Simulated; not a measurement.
All-electron atom: the strontium ion Sr4+ in [Ar] 3d10 4s2 4p3 5s1 (not the ground configuration). Method: Dirac Kohn-Sham, LDA (Slater exchange, Perdew-Zunger correlation), spin-unpolarised, spherical densities, point nucleus; open shells fill j = l - 1/2 first; computed with a radial shooting solver on a logarithmic mesh with Libxc functionals.

Spin-orbit splittings of the eigenvalues, e(l+1/2) - e(l-1/2), with zeta = 2 splitting/(2l+1) and mean radii in bohr:

| shell | occ. | splitting (eV) | zeta (eV) | <r> j=l-1/2 | <r> j=l+1/2 |
|---|---|---|---|---|---|
| 2p | 6 | 68.31 | 45.54 | 0.1475 | 0.1517 |
| 3p | 6 | 10.53 | 7.020 | 0.4911 | 0.5015 |
| 3d | 10 | 1.847 | 0.7388 | 0.4938 | 0.4974 |
| 4p | 3 | 1.503 | 1.002 | 1.397 | 1.421 |
| 4d | 0 | 0.1792 | 0.07168 | 1.806 | 1.814 |
| 4f | 0 | 0.003022 | 0.0008633 | 2.925 | 2.926 |
| 5p | 0 | 0.3746 | 0.2497 | 3.098 | 3.135 |

Run time: the run behind this took 0.15 s on one thread (processor not recorded).
